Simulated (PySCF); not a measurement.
## Ds(105+) (darmstadtium, charge +105) across methods

[He] 2s2 2p1, 2P determinant. Computed with PySCF 2.14 in an even-tempered Gaussian basis (17 s from 110 bohr⁻², ratio 2.2; 14 p from 140 bohr⁻², ratio 2.2; 5 d from 510 bohr⁻², ratio 2.4; 5 f from 770 bohr⁻², ratio 2.4; 4 g from 1200 bohr⁻², ratio 2.4), with the spin-free X2C one-electron Hamiltonian (Gaussian nucleus).

```json
{"method": "r2SCAN", "E (hartree)": "-20356.97", "mean ε 2s α (eV)": "-50956.7", "mean ε 2s β (eV)": "-50887.2", "mean ε 2p α (eV)": "-42733.6", "Σ⟨r²⟩ (bohr²)": "0.006170", "⟨S²⟩": "0.750"}
{"method": "PW91", "E (hartree)": "-20361.31", "mean ε 2s α (eV)": "-50939.3", "mean ε 2s β (eV)": "-50877.1", "mean ε 2p α (eV)": "-42705.5", "Σ⟨r²⟩ (bohr²)": "0.006170", "⟨S²⟩": "0.750"}
{"method": "BP86", "E (hartree)": "-20362.56", "mean ε 2s α (eV)": "-50941.0", "mean ε 2s β (eV)": "-50880.1", "mean ε 2p α (eV)": "-42707.1", "Σ⟨r²⟩ (bohr²)": "0.006169", "⟨S²⟩": "0.750"}
{"method": "PBE0", "E (hartree)": "-20358.43", "mean ε 2s α (eV)": "-51005.3", "mean ε 2s β (eV)": "-50930.5", "mean ε 2p α (eV)": "-42770.7", "Σ⟨r²⟩ (bohr²)": "0.006171", "⟨S²⟩": "0.750"}
{"method": "LDA", "E (hartree)": "-20337.73", "mean ε 2s α (eV)": "-50894.1", "mean ε 2s β (eV)": "-50828.6", "mean ε 2p α (eV)": "-42675.4", "Σ⟨r²⟩ (bohr²)": "0.006178", "⟨S²⟩": "0.750"}
{"method": "PBE", "E (hartree)": "-20360.71", "mean ε 2s α (eV)": "-50936.1", "mean ε 2s β (eV)": "-50874.2", "mean ε 2p α (eV)": "-42702.2", "Σ⟨r²⟩ (bohr²)": "0.006171", "⟨S²⟩": "0.750"}
{"method": "UHF", "E (hartree)": "-20351.49423", "mean ε 2s α (eV)": "-51211.7", "mean ε 2s β (eV)": "-51097.9", "mean ε 2p α (eV)": "-42975.3", "Σ⟨r²⟩ (bohr²)": "0.006171", "⟨S²⟩": "0.750"}
```

Spin-orbit coupling, absent here, splits the open shell strongly.

Cost: 7 timed runs behind this took 0.69 to 23 s of wall time each (median 0.79 s), on one thread of Arm Neoverse V2. The hosts were shared with other jobs, which can slow a run. Work shared with other runs, such as the integrals, isn't counted.
